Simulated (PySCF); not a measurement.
Structure revision by computed shifts

A compound C6H10F2 gives the data below (simulated from a calculation) and was assigned the structure `C/C=C/[C@H](C)C(F)F`.

¹³C{¹H} NMR (computed): δ 136.2 (CH, 2C), 93.0 (CH, 2C), 24.7 (CH3, 2C).

¹H NMR (600 MHz, computed): δ 6.03 (m, 2H), 5.46 (m, 2H), 1.42 (m, 6H).

All values are calculated (PySCF 2.14): shieldings: GIAO PBE0/pcSseg-1, geometry from GFN2-xTB. Non-relativistic, one computed conformer, averaged over atoms made equivalent by symmetry, fast rotation or ring inversion, gas phase.

Shifts are taken against calculated references (same method and geometry level): ¹H, ¹³C vs TMS.

(1) Compare with the shifts computed for the proposed structure, pairing carbons in order of shift.

(2) Which isomer fits?

Results:

(1) Atom-mapped SMILES (the numbers label the heavy atoms): `[CH3:1]/[CH:2]=[CH:3]/[C@H:4]([CH3:5])[CH:6]([F:7])[F:8]` (H(Xn): hydrogen on atom n).

| atom | computed for proposal | given list | difference |
| --- | --- | --- | --- |
| C3 | 138.2 | 136.2 | +2.0 |
| C2 | 137.2 | 136.2 | +1.0 |
| C6 | 124.1 | 93.0 | +31.1 |
| C4 | 48.9 | 93.0 | -44.1 |
| C1 | 22.2 | 24.7 | -2.5 |
| C5 | 13.7 | 24.7 | -11.0 |

The rms difference is 22.5 ppm and the largest -44.1 ppm at C4 (allylic sp3 CH). The proposal also would give 6 carbon signals, not 3. The proposal doesn't fit.

(2) SMILES C[C@H](F)/C=C/[C@@H](C)F.

1. Carbon types of the structure: 4 × CH, 2 × CH3, which accounts for all hydrogens.
2. δC 136.2: alkene CH; the olefinic region.
3. δC 93.0: allylic sp3 CH bonded to F; deshielded by the electronegative neighbour.
4. δC 24.7: methyl carbon; aliphatic region, no heteroatom directly attached.
5. δH 5.46: hydrogen on an allylic sp3 CH bonded to F; its carbon carries F, an electronegative neighbour.

Other isomers checked: C/C=C(/C)CC(F)F (rms 25.1 ppm); CCC/C(F)=C(/C)F (rms 40.7 ppm).

The data come from this structure; uniqueness wasn't tested.

Splittings by ¹⁹F in the carbon and heteronuclear signals aren't shown, as no couplings were computed. Shifts are as computed. Against solution values, carbons near 30 ppm lie about +3 ppm off and those near 130 ppm about +5 ppm. Of 1309 compounds with measured shifts, 239 miss one by over three times the rms of a fit or turn the order of signals round; such compounds aren't used in these exercises. No couplings were computed; multiplicities are counted from neighbouring protons, with m where these are inequivalent, close in shift, in a saturated or five-membered ring or joined by F or P, and br s for small geminal =CH2 splittings.

Run times: 4 timed runs behind this (PBE0/pcSseg-1 NMR shielding; inputs of 18 atoms) took 27 to 60 s of wall time each, on one thread of various Arm Neoverse and Intel Xeon processors (where recorded). Some hosts were shared with other jobs.
